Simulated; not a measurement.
The numbers below are computed, except where a source is named.
All-electron atom: Fr I in [Rn] 7s1.

Code: a radial shooting solver on a logarithmic mesh with Libxc functionals. Model: Dirac Kohn-Sham, BLYP, spin-unpolarised, spherical densities, finite nucleus; Fermi nuclear charge, rms radius 5.6951 fm.

Energy parts (Ry):
part                        energy
total                  -48639.1496
kinetic                 57905.6511
electron-nucleus      -124117.9857
Hartree                 18441.2496
exchange-correlation     -868.0647

Orbitals (lengths in bohr, moments of r in powers of bohr; r(max) is where P^2 peaks; r(90%) holds 90 % of the orbital's charge):
orbital	occ.	eigenvalue (Ry)	<r>	r(90%)	r(max)
1s1/2	2	-7431.385	0.01480	0.0273	0.008954
2s1/2	2	-1358.234	0.06149	0.0969	0.05277
2p1/2	2	-1308.212	0.05011	0.0843	0.03815
2p3/2	4	-1094.368	0.05966	0.0969	0.04646
3s1/2	2	-334.9406	0.1599	0.236	0.1486
3p1/2	2	-312.0339	0.1506	0.227	0.1380
3p3/2	4	-263.5143	0.1679	0.251	0.1546
3d3/2	4	-226.1425	0.1453	0.226	0.1194
3d5/2	6	-216.0295	0.1505	0.233	0.1239
4s1/2	2	-80.96940	0.3501	0.502	0.3322
4p1/2	2	-70.79712	0.3495	0.507	0.3287
4p3/2	4	-58.52112	0.3850	0.557	0.3617
4d3/2	4	-42.01506	0.3850	0.572	0.3508
4d5/2	6	-39.73092	0.3960	0.588	0.3606
4f5/2	6	-18.15048	0.3945	0.618	0.3121
4f7/2	8	-17.59040	0.4002	0.626	0.3164
5s1/2	2	-16.18818	0.7506	1.06	0.7050
5p1/2	2	-12.44614	0.7891	1.13	0.7310
5p3/2	4	-9.81221	0.8720	1.25	0.8043
5d3/2	4	-4.40405	1.017	1.50	0.8935
5d5/2	6	-4.03899	1.050	1.55	0.9196
6s1/2	2	-2.05900	1.766	2.54	1.581
6p1/2	2	-1.12704	2.057	3.01	1.776
6p3/2	4	-0.79202	2.362	3.49	2.007
7s1/2	1	-0.15536	5.483	8.18	4.556

The highest occupied level is 7s1/2 at -2.114 eV. The electron density at the nucleus is 4.088e+06 e/bohr^3. Summed over all electrons, <r^2> = 100.9 bohr^2, which gives a Langevin (diamagnetic) susceptibility term of -79.9 x 10^-6 cm^3/mol. The density falls to 0.001 e/bohr^3 at r = 4.93 bohr.

Run time: the run behind this took 0.18 s on one thread (processor not recorded).
